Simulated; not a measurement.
Start from `C[SiH2]C(O)O` and change one atom or group to get `OC(O)Cl`.

PBE0-D4/def2-TZVP geometries, multiplicity 1. Each molecule was computed in one conformer, which needn't be the lowest.

```tsv
property	`C[SiH2]C(O)O`
HOMO energy (B3LYP/def2-TZVPP) / eV	-7.45
HOMO energy (PBE0/def2-TZVPP) / eV	-7.64
LUMO energy (ωB97M-V/def2-TZVPP) / eV	2.24
HOMO energy (ωB97M-V/def2-TZVPP) / eV	-9.97
HOMO–LUMO gap (PBE/def2-TZVPP) / eV	6.04
LUMO energy (PBE/def2-TZVPP) / eV	-0.13
```

Task: Give the same properties after the change, and the shifts. (An estimate is asked.)

Result: Computed: 
```
                             property  `OC(O)Cl`  shift
  HOMO energy (B3LYP/def2-TZVPP) / eV      -8.33  -0.88
   HOMO energy (PBE0/def2-TZVPP) / eV      -8.61  -0.97
LUMO energy (ωB97M-V/def2-TZVPP) / eV       2.25   0.01
HOMO energy (ωB97M-V/def2-TZVPP) / eV     -10.96  -0.99
  HOMO–LUMO gap (PBE/def2-TZVPP) / eV       6.68   0.64
    LUMO energy (PBE/def2-TZVPP) / eV      -0.32  -0.19
```

With PBE0 the HOMO falls by 0.97 eV and the LUMO rises by 0.05 eV, so the gap widens by about 1.02 eV. PBE moves the HOMO by -0.83 eV and ωB97M-V by -0.99 eV.

B3LYP here is the variant with VWN-RPA as its local correlation; programs differ in this.

Positive LUMOs are unbound, so they and the gaps depend on the basis.

Wall-clock times of runs on species here (7 to 13 atoms): PBE0-D4/def2-TZVPP single point (2 runs), 2.1 to 2.5 s each on 2 to 4 threads; B97M-V/def2-TZVPP single point, 6.5 s on 2 threads; PBE0-D4/def2-TZVP relaxation (2 runs), 17 to 22 s each on 2 to 4 threads; PBE0-D4/def2-TZVP vibrational analysis, 63 s on 2 threads. They ran on Arm Neoverse V2 or Intel Xeon Platinum 8488C. The hosts were shared, and the program was a development build.
